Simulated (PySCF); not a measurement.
## Removing the step error of a finite difference

System: C4H6F2Ge, singlet, geometry from GFN2-xTB, atoms displaced at random by about 0.08 Å a coordinate. Level: R2SCAN/STO-3G, gradient run with PySCF. Sums are taken with unrounded values, so a last digit can differ.

Central differences of the energy along y of atom 3 gave a gradient component of -0.029345 Eh/bohr at step 0.05 and -0.030131 Eh/bohr at step 0.2 (atomic units).

Question: Extrapolate to zero step.

Answer: The leading error of a symmetric difference goes as h², so A(h) = A0 + c h². Then c = (-0.030131 - (-0.029345))/(0.2² - 0.05²) = -0.0210 (atomic units) and A0 = -0.029345 - c × 0.05² = -0.029292 Eh/bohr. The analytic value from the same program and level (with grid response) is -0.029283 Eh/bohr: the smaller step missed it by -0.000061, the extrapolation by -0.000009.
